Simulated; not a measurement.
`C[CH2][SbH][SH]` + `[NH2][In]([F])[F]` → `[NH2][SbH][SH]` + `C[CH2][In]([F])[F]`  (redistribution)

Calculated with an electronic-structure code (gas phase, PBE0-D4/def2-TZVP geometries, no zero-point term in ΔE). CCSD(T)/CBS adds triple-zeta CCSD(T) − MP2 to the extrapolated MP2 energy (def2 sets, frozen cores). Functionals use def2-TZVPP. B3LYP here is the variant with VWN-RPA as its local correlation; programs differ in this. def2 core potentials past Kr. For In, Sb outer-core shells are correlated without core-valence functions, which leaves a few kJ/mol of doubt a bond. One conformer a species, not always the lowest.

`C[CH2][SbH][SH]`:

Cartesian coordinates in Å:
```
C -1.409 1.038 0.013
C -0.287 0.184 -0.550
Sb 0.567 -1.122 0.954
S 2.658 -1.546 -0.207
H -2.219 0.429 0.426
H -1.848 1.673 -0.762
H -1.053 1.696 0.810
H 0.527 0.792 -0.949
H -0.638 -0.465 -1.355
H 1.216 0.198 1.833
H 2.487 -2.877 -0.212
```

`[NH2][In]([F])[F]`:

Z-matrix (Å, degrees):
```
N
In 1 1.998
H 1 1.011 2 114.2
H 1 1.011 2 114.2 3 -126.6
F 2 1.935 1 124.1 3 -30.6
F 2 1.935 1 124.1 3 157.2
```

`[NH2][SbH][SH]`:

```xyz
7

N    -0.108    1.149    0.668
Sb   -0.852   -0.275   -0.558
S     0.866   -1.953   -0.227
H    -0.801    1.812    0.988
H     0.716    1.639    0.350
H    -0.028    0.195   -1.990
H     0.207   -2.568    0.769
```

`C[CH2][In]([F])[F]`:

Cartesian coordinates in Å:
```
C 1.290 0.421 -0.380
C -0.090 0.731 0.177
In -1.381 -0.967 0.305
F -0.893 -2.783 -0.206
F -3.222 -1.048 0.927
H 1.827 -0.305 0.234
H 1.895 1.331 -0.417
H 1.244 0.017 -1.393
H -0.626 1.461 -0.435
H -0.043 1.140 1.188
```

```tsv
level	ΔE (kJ/mol)	difference from CCSD(T)/CBS
PBE-D4	-4.0	-9.6
r2SCAN-D4	-1.6	-7.2
B3LYP-D4	-3.2	-8.8
ωB97X-V	1.2	-4.4
ωB97M-V	0.2	-5.4
B2PLYP	-0.2	-5.8
PBE	-5.9	-11.5
r2SCAN	-2.2	-7.8
PBE0	-1.6	-7.2
B3LYP	-6.2	-11.8
MP2/def2-TZVPP	7.9	2.3
CCSD/def2-TZVPP	6.6	1.0
MP2/def2-QZVPP	6.7	1.1
SCS-MP2/def2-QZVPP	5.9	0.3
HF/CBS(def2)	3.7	-1.9
CCSD/CBS(def2)	4.9	-0.7
CCSD(T)/CBS	5.6	0
```

Largest T1 diagnostic among the species: 0.016.

From PBE to PBE0 (25 % exact exchange), in def2-TZVPP and without D4, ΔE moves by +4.3 kJ/mol.

CCSD(T)/CBS has its own doubt, a few kJ/mol and more with outer-core shells, so smaller differences from it don't rank the levels.

Wall-clock times of runs on species here (6 to 11 atoms): PBE-D4/def2-TZVPP single point (4 runs), 1.8 to 2.9 s each; B3LYP-D4/def2-TZVPP single point (4 runs), 2.7 to 5.5 s each; wB97X-V/def2-TZVPP single point (4 runs), 6 to 9.5 s each; wB97M-V/def2-TZVPP single point (4 runs), 7 to 14 s each; PBE0-D4/def2-TZVP relaxation (4 runs), 20 to 65 s each; CCSD(T)/def2-TZVPP single point (4 runs), 64 s to 4.4 min each. They ran on 2 to 4 threads of Arm Neoverse V1 (where recorded). Some hosts were shared, and the program was a development build.
